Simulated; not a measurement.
Reaction (ligand exchange at the Si–O bond): `NC(O)O[SiH3]` + `C[SiH](O)O` → `C[SiH](O)O[SiH3]` + `NC(O)O`

Computed with an electronic-structure code on PBE0-D4/def2-TZVP structures; ΔE is electronic, products minus reactants. CBS: MP2 limit from def2 TZ/QZ plus the TZ coupled-cluster correction, frozen cores. Functionals use def2-TZVPP. B3LYP here is the variant with VWN-RPA as its local correlation; programs differ in this. Each species was taken in one conformer, which may not be the lowest.

`NC(O)O[SiH3]`:

Cartesian coordinates in Å:
```
N -1.566 -0.815 1.007
C -0.745 0.082 0.271
O -0.942 -0.108 -1.102
O 0.619 -0.110 0.504
Si 1.798 0.458 -0.513
H -1.232 -1.764 0.878
H -1.543 -0.597 1.994
H -1.011 1.110 0.564
H -1.891 -0.150 -1.252
H 1.520 1.869 -0.894
H 3.047 0.387 0.282
H 1.946 -0.364 -1.738
```

`C[SiH](O)O`:

```xyz
10

C     0.938    0.947    0.251
Si   -0.209   -0.506    0.191
O    -1.723    0.132    0.314
O    -0.024   -1.407   -1.175
H     0.719    1.652   -0.556
H     0.830    1.482    1.198
H     1.977    0.626    0.155
H     0.039   -1.486    1.277
H    -2.455   -0.485    0.363
H    -0.092   -0.955   -2.017
```

`C[SiH](O)O[SiH3]`:

```xyz
13

C    -0.868   -0.807   -1.515
Si    0.535   -0.851   -0.312
O     0.087   -1.887    0.883
O     0.843    0.641    0.287
Si    0.222    1.889    1.139
H    -1.044   -1.799   -1.937
H    -0.656   -0.118   -2.335
H    -1.788   -0.481   -1.022
H     1.811   -1.297   -0.927
H     0.743   -2.125    1.539
H    -1.208    2.105    0.791
H     0.997    3.112    0.812
H     0.325    1.618    2.597
```

`NC(O)O`:

```xyz
9

N    -0.887    0.761   -0.100
C     0.299   -0.009    0.118
O     0.652   -0.498   -1.143
O     0.045   -1.022    1.037
H    -0.785    1.349   -0.917
H    -1.091    1.339    0.704
H     1.141    0.549    0.556
H     1.425   -1.058   -1.025
H    -0.799   -1.410    0.771
```

```tsv
level	ΔE (kcal/mol)	difference from CCSD(T)/CBS
PBE0-D4	-5.2	0.1
B3LYP-D4	-5.4	-0.1
ωB97M-V	-4.8	0.5
PBE	-4.5	0.8
PBE0	-5.0	0.3
B3LYP	-5.2	0.1
CCSD/def2-TZVPP	-5.4	-0.1
CCSD(T)/def2-TZVPP	-5.1	0.2
MP2/CBS(def2)	-5.1	0.2
CCSD/CBS(def2)	-5.6	-0.3
CCSD(T)/CBS	-5.3	0
```

Largest T1 diagnostic among the species: 0.011.

In def2-TZVPP, CCSD(T) changes the Hartree–Fock value by +1.3 kcal/mol (the triples alone add +0.3 kcal/mol) and MP2 changes it by +1.5 kcal/mol.

CCSD(T)/CBS has its own doubt, a few kJ/mol and more with outer-core shells, so smaller differences from it don't rank the levels.

Wall times of runs on species here (9 to 13 atoms): PBE0-D4/def2-TZVPP single point (4 runs), 1.9 to 2.9 s each on 2 to 4 threads, plus one NVIDIA H100 GPU for one of the runs; B97M-V/def2-TZVPP single point (2 runs), 6 to 7 s each on 2 threads; PBE0-D4/def2-TZVP relaxation (4 runs), 20 to 52 s each on 2 to 4 threads, plus one NVIDIA H100 GPU for one of the runs; PBE0-D4/def2-TZVP vibrational analysis (2 runs), 80 s to 1.9 min each on 2 threads. They ran on AMD EPYC 7R13 or Arm Neoverse V2 (where recorded). Some hosts and some GPUs were shared, so the times are rough. The program was a development build.
